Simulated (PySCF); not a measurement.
An unknown is described by computed data only.

Formula: C7H6N2.

* Rotational structure: rotational constants A, B, C: 4.029, 1.652, 1.171 GHz [PBE0-D3(BJ)/def2-TZVP]
* NMR, other nuclei: isotropic shieldings of nuclei other than C and H, by class: -84 (1 N), 67 (1 N) ppm [GIAO B97-2/pcSseg-2]
* 13C NMR: chemical shifts (computed TMS as zero) by class: 145.8 (1 C), 140.1 (1 C), 132.6 (1 C), 130.9 (1 C), 127.5 (1 C), 126.7 (1 C), 113.6 (1 C) ppm [GIAO B97-2/pcSseg-2]
* Dipole: 1.74 D [B97-2/pcSseg-2]
* 1H NMR: chemical shifts (computed TMS as zero) by class: 9.58 (1 H), 8.17 (1 H), 8.02 (1 H), 7.63 (1 H), 7.59 (1 H), 7.45 (1 H) ppm [GIAO B97-2/pcSseg-2]

Electronic properties: PySCF, gas phase, density fitting. Levels stand in brackets. Isolated species at its PBE0-D3(BJ)/def2-TZVP geometry, gas phase. NMR classes are plain means over equivalent atoms (diastereotopic ones count apart unless rotation or inversion swaps them), as if these changed places fast.

Q: Give a SMILES that accounts for the data.

A: Numbering: `[cH:1]1[cH:2][cH:3][c:4]2[nH:5][n:6][cH:7][c:8]2[cH:9]1`. Its formula, C7H6N2, gives 6 degrees of unsaturation: 2 rings and 4 π bonds in the structure found (Kekulé form). 7 carbons fall into 7 classes; from least to most shielded: ring-fusion aromatic carbon [C4] (145.8 ppm), aromatic CH next to a ring nitrogen [C7] (140.1 ppm), aromatic CH carbon [C2] (132.6 ppm), ring-fusion aromatic carbon [C8] (130.9 ppm), aromatic CH carbon [C9] (127.5 ppm), aromatic CH carbon [C1] (126.7 ppm), aromatic CH carbon [C3] (113.6 ppm). Hydrogen classes from least to most shielded: 1 H on a pyrrole-type nitrogen, N5 (9.58 ppm), 1 H on an aromatic CH next to a ring nitrogen, C7 (8.17 ppm), 1 H on an aromatic CH carbon, C9 (8.02 ppm), 1 H on an aromatic CH carbon, C2 (7.63 ppm), 1 H on an aromatic CH carbon, C3 (7.59 ppm), 1 H on an aromatic CH carbon, C1 (7.45 ppm). The other shieldings belong to: -84 ppm, pyridine-type nitrogen [N6]; 67 ppm, pyrrole-type nitrogen [N5]. The optimised geometry has point group Cs and is an asymmetric top. Structure: `c1c2c([nH]n1)cccc2`. Computed isomers that give other values at the same levels: `c1ccn2ccnc2c1` (13C chemical shifts (computed TMS as zero) by class: 152.2 (1 C), 143.2 (1 C), 130.8 (1 C), 128.0 (1 C), 126.1 (1 C), 117.7 (1 C), 115.3 (1 C) ppm). The assignments are read from this structure; whether some other isomer fits the data as well wasn't checked.

Wall-clock times with 15 atoms in the input: B97-2/pcSseg-2 NMR shielding (2 runs), 31 s to 2 min each; PBE0-D3(BJ)/def2-TZVP geometry optimisation, 14 min. They ran on 2 threads of AMD EPYC 9R45 or Intel Xeon at 2.5 GHz. Each time covers all that its run computed. The hosts were shared with other jobs, which can slow a run.
